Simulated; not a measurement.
Values are calculated unless marked as measured or tabulated.
Ionisation ladder of americium, from Am to Am21+. Each ion is in the ground configuration listed by NIST, and IE = E(next ion) - E(this ion). Code: a radial shooting solver on a logarithmic mesh with Libxc functionals. Model: scalar-relativistic Kohn-Sham, exchange-only LDA, spin-polarised, spherical densities, point nucleus; open shells are filled with parallel spins first (spin-orbit coupling, left out, can overturn this in heavy ions).

[
 {"species": "Am", "configuration": "[Rn] 5f7 7s2", "IE, Delta-SCF (eV)": "4.975", "<r> HOMO (bohr)": "1.35", "IE, NIST (eV)": "5.974", "kind": "exp.", "error (eV)": "-0.999"},
 {"species": "Am+", "configuration": "[Rn] 5f7 7s1", "IE, Delta-SCF (eV)": "11.822", "<r> HOMO (bohr)": "1.34", "IE, NIST (eV)": "11.7", "kind": "semi-emp.", "error (eV)": "+0.122"},
 {"species": "Am2+", "configuration": "[Rn] 5f7", "IE, Delta-SCF (eV)": "22.810", "<r> HOMO (bohr)": "1.31", "IE, NIST (eV)": "21.7", "kind": "semi-emp.", "error (eV)": "+1.110"},
 {"species": "Am3+", "configuration": "[Rn] 5f6", "IE, Delta-SCF (eV)": "37.021", "<r> HOMO (bohr)": "1.24", "IE, NIST (eV)": "36.8", "kind": "semi-emp.", "error (eV)": "+0.221"},
 {"species": "Am4+", "configuration": "[Rn] 5f5", "IE, Delta-SCF (eV)": "52.592", "<r> HOMO (bohr)": "1.18", "IE, NIST (eV)": "50", "kind": "theory", "error (eV)": "+2.592"},
 {"species": "Am5+", "configuration": "[Rn] 5f4", "IE, Delta-SCF (eV)": "69.308", "<r> HOMO (bohr)": "1.14", "IE, NIST (eV)": "68", "kind": "theory", "error (eV)": "+1.408"},
 {"species": "Am6+", "configuration": "[Rn] 5f3", "IE, Delta-SCF (eV)": "95.782", "<r> HOMO (bohr)": "1.10", "IE, NIST (eV)": "95", "kind": "theory", "error (eV)": "+0.782"},
 {"species": "Am7+", "configuration": "[Hg] 5f3 6p5", "IE, Delta-SCF (eV)": "109.47", "<r> HOMO (bohr)": "1.08", "IE, NIST (eV)": "110", "kind": "theory", "error (eV)": "-0.5"},
 {"species": "Am8+", "configuration": "[Hg] 5f3 6p4", "IE, Delta-SCF (eV)": "123.19", "<r> HOMO (bohr)": "1.07", "IE, NIST (eV)": "125", "kind": "theory", "error (eV)": "-1.8"},
 {"species": "Am9+", "configuration": "[Hg] 5f3 6p3", "IE, Delta-SCF (eV)": "143.33", "<r> HOMO (bohr)": "1.05", "IE, NIST (eV)": "141", "kind": "theory", "error (eV)": "+2.3"},
 {"species": "Am10+", "configuration": "[Hg] 5f3 6p2", "IE, Delta-SCF (eV)": "154.19", "<r> HOMO (bohr)": "1.04", "IE, NIST (eV)": "163", "kind": "theory", "error (eV)": "-8.8"},
 {"species": "Am11+", "configuration": "[Hg] 5f2 6p2", "IE, Delta-SCF (eV)": "175.14", "<r> HOMO (bohr)": "1.01", "IE, NIST (eV)": "184", "kind": "theory", "error (eV)": "-8.9"},
 {"species": "Am12+", "configuration": "[Hg] 5f1 6p2", "IE, Delta-SCF (eV)": "196.79", "<r> HOMO (bohr)": "0.989", "IE, NIST (eV)": "206", "kind": "theory", "error (eV)": "-9.2"},
 {"species": "Am13+", "configuration": "[Hg] 6p2", "IE, Delta-SCF (eV)": "212.31", "<r> HOMO (bohr)": "1.36", "IE, NIST (eV)": "225", "kind": "theory", "error (eV)": "-12.7"},
 {"species": "Am14+", "configuration": "[Hg] 6p1", "IE, Delta-SCF (eV)": "228.36", "<r> HOMO (bohr)": "1.34", "IE, NIST (eV)": "242", "kind": "theory", "error (eV)": "-13.6"},
 {"species": "Am15+", "configuration": "[Hg]", "IE, Delta-SCF (eV)": "288.23", "<r> HOMO (bohr)": "1.18", "IE, NIST (eV)": "284", "kind": "theory", "error (eV)": "+4.2"},
 {"species": "Am16+", "configuration": "[Xe] 4f14 5d10 6s1", "IE, Delta-SCF (eV)": "308.54", "<r> HOMO (bohr)": "1.17", "IE, NIST (eV)": "305", "kind": "theory", "error (eV)": "+3.5"},
 {"species": "Am17+", "configuration": "[Xe] 4f14 5d10", "IE, Delta-SCF (eV)": "427.54", "<r> HOMO (bohr)": "0.774", "IE, NIST (eV)": "424", "kind": "theory", "error (eV)": "+3.5"},
 {"species": "Am18+", "configuration": "[Xe] 4f14 5d9", "IE, Delta-SCF (eV)": "455.77", "<r> HOMO (bohr)": "0.766", "IE, NIST (eV)": "451", "kind": "theory", "error (eV)": "+4.8"},
 {"species": "Am19+", "configuration": "[Xe] 4f14 5d8", "IE, Delta-SCF (eV)": "484.34", "<r> HOMO (bohr)": "0.758", "IE, NIST (eV)": "481", "kind": "theory", "error (eV)": "+3.3"},
 {"species": "Am20+", "configuration": "[Xe] 4f14 5d7", "IE, Delta-SCF (eV)": "513.18", "<r> HOMO (bohr)": "0.751", "IE, NIST (eV)": "511", "kind": "theory", "error (eV)": "+2.2"},
 {"species": "Am21+", "configuration": "[Xe] 4f14 5d6", "IE, Delta-SCF (eV)": "542.24", "<r> HOMO (bohr)": "0.743", "IE, NIST (eV)": "541", "kind": "theory", "error (eV)": "+1.2"}
]

Reference values: NIST Atomic Spectra Database (exp. = measured, semi-emp. = semi-empirical, theory = theoretical value adopted there). Errors are taken from the NIST values before rounding. The ionisation energy per charge of the ion left behind rises most, in proportion, at Am17+ ([Xe] 4f14 5d10), from 18.149 to 23.752 eV. Against the entries that are not theoretical the mean signed error is -2.5 % and the largest -16.7 %. Open shells are spherical and high-spin; term and fine-structure splittings are not resolved. Spin-orbit splitting is averaged out at the scalar-relativistic level.

Cost: 23 timed runs behind this needed 0.3 to 0.4 s of wall time each (median 0.35 s), on one thread (processor not recorded).
